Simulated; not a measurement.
A set of 12 reactions (redistribution), with CCSD(T)/CBS values in kJ/mol:

```
                                                                                             reaction     ΔE
                              `[AlH2][SiH2][SiH3]` + `[BH2][GaH2]` → `[AlH2][SiH2][SiH2][GaH2]` + BH₃  -37.0
                                        `OB(S)[SiH2]Cl` + `[Cl][SbH2]` → `Cl[SiH2][SbH2]` + `OB(S)Cl`  -78.2
                                    `CO[Si](C)(N)Cl` + `NC[SiH2]Cl` → `CO[SiH](C)N` + `NC[SiH](Cl)Cl`   20.2
                             `F[SiH](F)[SiH3]` + `C=CN(C)[SiH3]` → `C=C[Si](F)(F)[SiH3]` + `CN[SiH3]`  -33.1
                             `C[SiH2][SiH](O)Cl` + `OC[NH][GeH3]` → `C[SiH2]NCO` + `O[SiH](Cl)[GeH3]`  -65.9
                  `C=C[SiH2]N[SiH](Cl)Cl` + `[AlH2][SiH3]` → `C=C[SiH2][AlH2]` + `[SiH3]N[SiH](Cl)Cl`   12.8
`[NH2][Sn]([NH2])([NH2])[F]` + `CC(C)[O][Sn][Cl]` → `[NH2][Sn]([NH2])([NH2])[Cl]` + `CC(C)[O][Sn][F]`   -7.4
                                                        `C[SiH2]SCF` + `CBCC` → `CC[SiH2]C` + `CBSCF`  -28.5
                            `C[SiH2][SiH](O)O` + `CC1=C[SiH2]1` → `O[SiH](O)[SiH3]` + `CCC1=C[SiH2]1`   32.9
            `C=C[SiH2]N[SiH](Cl)Cl` + `O[SiH](O)[SiH3]` → `C=C[SiH2][SiH](O)O` + `[SiH3]N[SiH](Cl)Cl`   10.5
                          `N[CH]([SiH3])[SbH2]` + `C[S][AlH2]` → `C[S][SbH2]` + `N[CH]([AlH2])[SiH3]`   54.7
                                        `[SeH][SiH]1BC1` + `F[SiH2]F` → `F[SiH2][SeH]` + `F[SiH]1BC1`   41.0
```

Gas-phase electronic energies from the program, PBE0-D4/def2-TZVP geometries. CCSD(T)/CBS is the MP2 limit (def2-TZVPP, def2-QZVPP) plus CCSD(T) − MP2 in def2-TZVPP, frozen cores. This one scheme is used for every species. Functionals use def2-TZVPP. B3LYP here is the variant with VWN-RPA as its local correlation; programs differ in this. def2 core potentials past Kr. For Ga, Ge, Sb, Se, Sn outer-core shells are correlated without core-valence functions, which leaves a few kJ/mol of doubt a bond. Scalar relativity is left out up to krypton. Each species was taken in one conformer, which may not be the lowest.

Give the mean, mean absolute and largest difference (level minus CCSD(T)/CBS, kJ/mol) for: PBE-D4, r2SCAN-D4, ωB97X-V, ωB97M-V, PBE, B3LYP, HF/def2-TZVPP, SCS-MP2/def2-TZVPP, CCSD(T)/def2-TZVPP, HF/def2-QZVPP, MP2/def2-QZVPP, HF/CBS(def2), MP2/CBS(def2), CCSD/CBS(def2). (Estimate.)

The program gave:
| level | mean | mean absolute | largest |
| --- | --- | --- | --- |
| PBE-D4 | 0.0 | 3.0 | 9.3 |
| r2SCAN-D4 | -0.2 | 1.9 | 6.0 |
| ωB97X-V | 0.2 | 2.9 | -7.3 |
| ωB97M-V | -0.6 | 2.4 | -6.6 |
| PBE | -1.1 | 4.0 | 7.9 |
| B3LYP | -1.2 | 4.2 | -10.1 |
| HF/def2-TZVPP | -1.0 | 5.0 | -10.1 |
| SCS-MP2/def2-TZVPP | -0.1 | 2.4 | -4.7 |
| CCSD(T)/def2-TZVPP | 0.1 | 2.0 | -4.1 |
| HF/def2-QZVPP | -0.9 | 5.5 | -11.5 |
| MP2/def2-QZVPP | -0.3 | 2.6 | -10.2 |
| HF/CBS(def2) | -0.9 | 5.6 | -11.7 |
| MP2/CBS(def2) | -0.4 | 2.4 | -9.4 |
| CCSD/CBS(def2) | -0.2 | 1.4 | -2.3 |

The largest T1 diagnostic in the set is 0.016, for `CC(C)[O][Sn][F]` (customary mark 0.02).

CCSD(T)/CBS is a level of theory with its own doubt, and the functionals carry their triple-zeta basis error, so these figures describe this set and don't rank the functionals.

Wall-clock times of runs on species here (4 to 14 atoms): PBE-D4/def2-TZVPP single point (45 runs), 0.55 to 6 s each on 2 to 8 threads, plus one NVIDIA H100 GPU for 8 of the runs; r2SCAN-D4/def2-TZVPP single point (45 runs), 0.9 to 7.5 s each on 2 to 8 threads, plus one NVIDIA H100 GPU for 8 of the runs; B97M-V/def2-TZVPP single point (27 runs), 1.1 to 15 s each on 2 to 8 threads; wB97M-V/def2-TZVPP single point (45 runs), 1.5 to 20 s each on 2 to 8 threads, plus one NVIDIA H100 GPU for 8 of the runs; PBE0-D4/def2-TZVP relaxation (45 runs), 2 s to 3.2 min each on 2 to 8 threads, plus one NVIDIA H100 GPU for 9 of the runs; PBE0-D4/def2-TZVP vibrational analysis (27 runs), 3.5 s to 3.9 min each on 2 to 8 threads, plus one NVIDIA H100 GPU for one of the runs. They ran on various AMD EPYC, Arm Neoverse and Intel Xeon processors (where recorded). Some hosts and some GPUs were shared, so the times are rough. The program was a development build.
